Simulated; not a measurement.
Co(sacsac)3 (C₁₅H₂₁CoS₆). Total charge 0; singlet. Geometry PBE-D4/def2-SVP.

```xyz
43

Co   -0.039    0.000    0.056
S     1.458    1.577   -0.503
C     0.811    3.138   -0.686
C     1.833    4.173   -1.105
C    -0.512    3.580   -0.516
C    -1.681    2.895   -0.141
C    -2.960    3.704   -0.081
S    -1.892    1.254    0.242
H     1.719    5.104   -0.514
H     2.868    3.798   -0.990
H     1.684    4.439   -2.174
H    -0.659    4.658   -0.705
H    -2.812    4.625    0.520
H    -3.794    3.123    0.356
H    -3.257    4.021   -1.103
S     1.616   -1.473   -0.310
C     2.642   -1.732    1.020
C     3.772   -2.699    0.734
C     2.590   -1.176    2.309
C     1.695   -0.262    2.892
C     1.966    0.143    4.326
S     0.334    0.497    2.214
H     3.888   -3.427    1.562
H     3.611   -3.251   -0.211
H     4.731   -2.143    0.645
H     3.392   -1.520    2.986
H     2.099   -0.754    4.966
H     1.146    0.759    4.741
H     2.906    0.731    4.384
S    -0.447   -0.158   -2.146
C    -1.466   -1.445   -2.589
C    -1.693   -1.551   -4.082
C    -2.096   -2.403   -1.777
C    -2.088   -2.593   -0.384
C    -2.877   -3.770    0.151
S    -1.292   -1.699    0.821
H    -2.763   -1.738   -4.307
H    -1.368   -0.636   -4.613
H    -1.114   -2.406   -4.492
H    -2.709   -3.136   -2.332
H    -3.915   -3.752   -0.239
H    -2.911   -3.773    1.257
H    -2.415   -4.723   -0.185
```

The 6-31G sets use Cartesian d functions. B3LYP takes the VWN-RPA correlation. Single mean-field runs in def2-SVP, def2-TZVP are fitted with def2-universal-jkfit.

Problem. Estimate the orbital energies around the gap (eV) with PBE-D4/def2-SVP, PBE-D4/def2-TZVP, B97M-V/def2-TZVP, B3LYP-D4/6-31G, BHLYP-D4/def2-TZVP.

Solution. 
| orbital | PBE-D4/def2-SVP | PBE-D4/def2-TZVP | B97M-V/def2-TZVP | B3LYP-D4/6-31G | BHLYP-D4/def2-TZVP |
| --- | --- | --- | --- | --- | --- |
| HOMO−9 | -6.50 | -6.60 | -6.88 | -7.39 | -9.11 |
| HOMO−8 | -6.13 | -6.22 | -6.46 | -7.00 | -8.90 |
| HOMO−7 | -6.12 | -6.21 | -6.46 | -7.00 | -8.49 |
| HOMO−6 | -5.73 | -5.83 | -6.20 | -6.88 | -8.48 |
| HOMO−5 | -5.46 | -5.67 | -6.20 | -6.88 | -8.22 |
| HOMO−4 | -5.46 | -5.66 | -6.09 | -6.70 | -8.21 |
| HOMO−3 | -5.20 | -5.46 | -6.00 | -6.54 | -7.80 |
| HOMO−2 | -4.71 | -4.83 | -5.11 | -5.58 | -6.66 |
| HOMO−1 | -4.56 | -4.75 | -5.11 | -5.57 | -6.66 |
| HOMO | -4.56 | -4.75 | -5.05 | -5.42 | -6.40 |
| LUMO | -2.89 | -3.04 | -3.01 | -2.37 | -1.63 |
| LUMO+1 | -2.55 | -2.68 | -2.59 | -1.92 | -1.04 |
| LUMO+2 | -2.54 | -2.67 | -2.58 | -1.91 | -1.03 |
| LUMO+3 | -2.34 | -2.50 | -2.22 | -1.23 | 0.06 |
| LUMO+4 | -2.34 | -2.49 | -2.22 | -1.23 | 0.06 |
| LUMO+5 | 0.11 | -0.22 | 0.03 | 1.21 | 1.64 |

Wall-clock times with 43 atoms in the input: PBE-D4/def2-SVP single point, 4.1 s; B3LYP-D4/6-31G single point, 5.5 s; PBE-D4/def2-TZVP single point, 8.5 s; BHLYP-D4/def2-TZVP single point, 9.6 s; B97M-V/def2-TZVP single point, 11 s. They ran on one NVIDIA H100 GPU, with 2 threads of AMD EPYC 7R13. Launch command: `dft run in.yaml --threads 2 --pin off --events-out ev --progress --plain --max-ram 20480MiB --backend cuda --devices 0, --max-vram 18GiB`. This isn't a like-for-like benchmark. The hosts and some GPUs were shared, so the times are rough. The program was a development build.
